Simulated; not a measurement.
Input:

Input:
```yaml
crystal:
  periodic: [false, false, false]
  atoms:
    - {symbol: C, position_ang: [-0.00000000, -0.00000000, -0.69355328]}
    - {symbol: F, position_ang: [0.00000000, 0.00000000, 0.46236885]}
basis:
  gaussian:
    orbitals: def2-TZVPD
hamiltonian:
  xc: {name: BLYP}
total_charge: 1
output: {forces: true}
```

Question: What final total energy does it print?

Answer: -137.48865 Eh (BLYP/def2-TZVPD). The basis has 77 functions.
